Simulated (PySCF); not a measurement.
Ionisation energy of No⁷⁵⁺ by level of theory

No⁷⁵⁺ [Ar] 3d9 [3d3/2^4 3d5/2^5, M_J = 5/2] → No⁷⁶⁺ [Ar] 3d8 [3d3/2^4 3d5/2^4, M_J = 4], as a difference of total energies. Calculation: PySCF 2.14, in an even-tempered Gaussian basis (15 s from 29 bohr⁻², ratio 2.8; 13 p from 38 bohr⁻², ratio 2.8; 8 d from 38 bohr⁻², ratio 2.8; 3 f from 130 bohr⁻², ratio 3); the two-component X2C-1e Hamiltonian. Correlated levels: [Ne] frozen; the 70 highest virtual spinors dropped. "Screened" scales the spin-orbit matrix elements by Boettger's factors to mimic the two-electron term; Breit and QED terms are absent.

| method | ionisation energy (eV) |
| --- | --- |
| GHF (spin-free) | 9991.5 |
| GMP2 (spin-free) | 9992.9 |
| GHF (screened spin-orbit) | 9867.8 |
| GMP2 (screened spin-orbit) | 9869.3 |

Breit and QED terms and the two-electron picture change are absent.

The spin-free rows relax to the high-spin LS determinant and lack the spin-orbit shift.

The labels give the starting determinants; with spin-orbit coupling the two ends relaxed to ⟨J²⟩ = 8.75, ⟨L²⟩ = 6.28, ⟨S²⟩ = 1.03 and ⟨J²⟩ = 20.00, ⟨L²⟩ = 13.67, ⟨S²⟩ = 1.93.

For comparison: 9860 ± 100 eV (theoretical estimate listed by NIST; NIST Atomic Spectra Database, ionization energies).
